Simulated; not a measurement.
Reaction (formal exchange of groups at the Si–C bond): `C=CC(=C)[SiH3]` + `CCF` → `CC(F)[SiH3]` + `C=CC=C`

Computed with an electronic-structure code on PBE0-D4/def2-TZVP structures; ΔE is electronic, products minus reactants. CCSD(T)/CBS adds triple-zeta CCSD(T) − MP2 to the extrapolated MP2 energy (def2 sets, frozen cores). Functionals use def2-TZVPP. One conformer a species, not always the lowest.

| level | ΔE (kcal/mol) |
| --- | --- |
| PBE-D4 | 4.4 |
| BLYP-D4 | 4.3 |
| r2SCAN0-D4 | 5.1 |
| CAM-B3LYP-D4 | 4.5 |
| r2SCAN0 | 4.8 |
| LC-ωPBE | 4.4 |
| CCSD(T)/def2-SVP | 5.3 |
| HF/def2-QZVPP | 4.8 |

Task: What does CCSD(T)/CBS give? (Estimate.)

Result: Computed: +5.3 kcal/mol. The listed levels differ from it by -0.9, -1.0, -0.2, -0.8, -0.5, -0.9, 0.0, -0.5 kcal/mol.

Largest T1 diagnostic among the species: 0.012.

From BLYP to BHLYP (50 % exact exchange), in def2-TZVPP and without D4, ΔE moves by +1.5 kcal/mol. Leaving LDA and LC-ωPBE aside and taking each functional with its dispersion term where it has one, the values, not all of them listed here, spread over 1.4 kcal/mol, from BLYP-D4 to PBE-QIDH. The D4 term adds +1.2 kcal/mol with B3LYP and +0.7 kcal/mol with PBE0; it sums over pairs of atoms, weighted by their polarisabilities, and B3LYP, whose exchange is more repulsive, gets the larger term.

B3LYP here is the variant with VWN-RPA as its local correlation; programs differ in this.

CCSD(T)/CBS has its own doubt, a few kJ/mol and more with outer-core shells, so smaller differences from it don't rank the levels.

Wall-clock times of runs on species here (8 to 13 atoms): BLYP-D4/def2-TZVPP single point (4 runs), 1.3 to 3 s each; LC-wPBE/def2-TZVPP single point (2 runs), 2.4 to 4 s each; CCSD(T)/def2-SVP single point (4 runs), 0.85 to 6 s each; PBE0-D4/def2-TZVP vibrational analysis (4 runs), 30 s to 3.2 min each. They ran on 2 to 4 threads of Arm Neoverse V1 or Arm Neoverse V2 (where recorded). Some hosts were shared, so the times are rough. The program was a development build.
